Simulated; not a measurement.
Ac XV, configuration [Xe] 4f14 5d7.

Method: scalar-relativistic Kohn-Sham, PBE, spin-unpolarised, spherical densities, point nucleus; computed with a radial shooting solver on a logarithmic mesh with Libxc functionals.

Energy parts (eV):
| part | energy |
|---|---|
| total | -697849.37 |
| kinetic | 811118.41 |
| electron-nucleus | -1740508.56 |
| Hartree | 243408.99 |
| exchange-correlation | -11868.20 |

Orbitals (lengths in bohr, moments of r in powers of bohr; <r^-3> diverges for s and p1/2):
orbital  occ.  eigenvalue (eV)       <r^4>      <r>      <r^2>  <r^-3>
1s          2        -107368.4   2.325e-07  0.01431  0.0002867       -
2s          2        -20017.93  0.00003237  0.06016   0.004303       -
2p          6        -16840.23  0.00002864  0.05562   0.003790   41340
3s          2        -5170.638    0.001146   0.1552    0.02757       -
3p          6        -4281.073    0.001338   0.1587    0.02924    9904
3d         10        -3472.482    0.001030   0.1442    0.02430    1132
4s          2        -1461.439     0.02355   0.3373     0.1283       -
4p          6        -1170.231     0.03226   0.3619     0.1487    2562
4d         10        -864.5983     0.04095   0.3763     0.1629   265.2
4f         14        -535.8860     0.04960   0.3762     0.1661   58.29
5s          2        -489.3546      0.4179   0.7015     0.5488       -
5p          6        -398.3003      0.6463   0.7796     0.6794   616.1
5d          7        -297.1432       1.135   0.8893     0.8893   55.53

The highest occupied level is 5d at -297.14 eV. For comparison, the ionisation energy in NIST's Atomic Spectra Database is 305 eV (theoretical). In exact Kohn-Sham theory the highest level is minus the ionisation energy, but local and semilocal functionals leave it too shallow, through self-interaction and a potential that decays too fast; potentials with the right tail come closer. The density falls to 0.001 e/bohr^3 at r = 2.05 bohr.

Beside tabulated values, note that spin-unpolarised runs miss the spin-polarisation part of the exchange energy of open shells, and scalar-relativistic runs lack spin-orbit coupling.

Time and hardware: the calculation behind this needed 0.17 s (wall time) on one thread (processor not recorded).
